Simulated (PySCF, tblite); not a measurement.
Isomers of C2H7F3O2Si3, one GFN2-xTB conformer each. Single-point energies are computed at PBE0/pcSseg-1 (PySCF, gas phase, no added dispersion term), electronic only.

Task: Rank them by PBE0/pcSseg-1 energy, lowest first (kcal/mol).
A. `[F:1][C:2]([F:3])([F:4])[C@@H:5]1[SiH2:6][O:7][Si@@H:8]1[O:9][SiH3:10]` with O7–Si8–O9–Si10 -66°
B. `[O:1]=[C:2]([SiH2:3][SiH2:4][O:5][SiH3:6])[C:7]([F:8])([F:9])[F:10]` with O1–C2–Si3–Si4 -85°, C2–Si3–Si4–O5 -171°

Result: A (0.0), B (76.4).

As drawn, the lower has a four-membered ring, which the higher lacks; the higher has a C=O bond and an Si–Si bond, which the lower lacks. GFN2-xTB itself gives, in the same order: 0.0, 79.8. Both levels put the same isomer lowest.

Task: Which frontier levels, dipoles and rotational constants go with these structures?

Result: 
```csv
SMILES,"HOMO (eV, PBE0/pcSseg-1)",LUMO (eV),dipole (D),"A, B, C (MHz)"
FC(F)(F)[C@@H]1[SiH2]O[Si@@H]1O[SiH3],-8.55,-0.36,0.97,"1018, 813.3, 551.8"
O=C([SiH2][SiH2]O[SiH3])C(F)(F)F,-7.74,-2.27,3.13,"1784, 340.3, 327.6"
```

Task: What happens when harmonic zero-point energies from GFN2-xTB frequencies are added?

Result: 
```json
{"SMILES": "FC(F)(F)[C@@H]1[SiH2]O[Si@@H]1O[SiH3]", "ZPE (kcal/mol)": "55.5", "electronic (kcal/mol)": "0.0", "with ZPE (kcal/mol)": "0.0"}
{"SMILES": "O=C([SiH2][SiH2]O[SiH3])C(F)(F)F", "ZPE (kcal/mol)": "51.8", "electronic (kcal/mol)": "76.4", "with ZPE (kcal/mol)": "72.6"}
```

The zero-point energies span 3.7 kcal/mol. The order is unchanged.

Wall times with 17 atoms in the input: PBE0/pcSseg-1 NMR shielding in PySCF (2 runs), 51 to 89 s each. They ran on one thread of Arm Neoverse N1 or Arm Neoverse V2. Each time covers all that its run computed. The hosts were shared with other jobs, which can slow a run.
